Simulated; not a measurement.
Reactions of CH$_{8}$O$_{2}$Si$_{2}$, SMILES `O[SiH2]C(O)[SiH3]`.

Program: an electronic-structure code. Geometries: PBE0-D4/def2-TZVP. ΔE: electronic, gas phase. CBS: MP2 limit from def2 TZ/QZ plus the TZ coupled-cluster correction, frozen cores. DFT in def2-TZVPP. def2 core potentials past Kr. For Br, Mg, Sn outer-core shells are correlated without core-valence functions, which leaves a few kJ/mol of doubt a bond. Scalar relativity is left out up to krypton. Each species was taken in one conformer, which may not be the lowest. Close contacts that the SMILES don't draw, and that count in the energies: Cl···B 2.28 Å in `B[SiH2][SiH2]Cl`.

```
                                                                         reaction  ωB97X-V (eV)  B2PLYP (eV)  CCSD(T)/CBS(def2) (eV)
           `O[SiH2]C(O)[SiH3]` + `[OH][Mg][F]` → `[F][Mg][O][SiH3]` + `OC[SiH2]O`         -1.27        -1.36                   -1.31
            `O[SiH2]C(O)[SiH3]` + `CN[SiH2]O` → `CN([SiH3])[SiH2]O` + `OC[SiH2]O`         -0.57        -0.59                   -0.59
                `O[SiH2]C(O)[SiH3]` + `C[SiH2]F` → `F[SiH2]C[SiH3]` + `OC[SiH2]O`         -0.06        -0.07                   -0.06
                      `O[SiH2]C(O)[SiH3]` + `BNCC` → `BN([SiH3])CC` + `OC[SiH2]O`         -0.38        -0.39                   -0.41
`O[SiH2]C(O)[SiH3]` + `B[SiH2][SiH2]Cl` → `O[SiH2][SiH2][SiH2]Cl` + `BC(O)[SiH3]`         -0.41        -0.47                   -0.40
                    `O[SiH2]C(O)[SiH3]` + `C=CNC` → `C=CN(C)[SiH3]` + `OC[SiH2]O`         -0.59        -0.62                   -0.63
                             `O[SiH2]C(O)[SiH3]` + HBr → `OC([SiH3])Br` + silanol          0.36         0.29                    0.35
         `O[SiH2]C(O)[SiH3]` + `C[S][Sn][OH]` → `C[S][Sn][O][SiH3]` + `OC[SiH2]O`         -1.14        -1.23                   -1.17
```

Largest T1 diagnostic: 0.016, for `C[S][Sn][OH]`.

Wall times of runs on species here (2 to 15 atoms): PBE0-D4/def2-TZVPP single point (20 runs), 0.5 to 10 s each on 2 to 4 threads, plus one NVIDIA H100 GPU for 2 of the runs; PBE0-D4/def2-TZVP vibrational analysis (15 runs), 3.5 s to 7.2 min each on 2 to 4 threads. They ran on various AMD EPYC, Arm Neoverse and Intel Xeon processors (where recorded). Some hosts and some GPUs were shared with other jobs. The program was a development build.
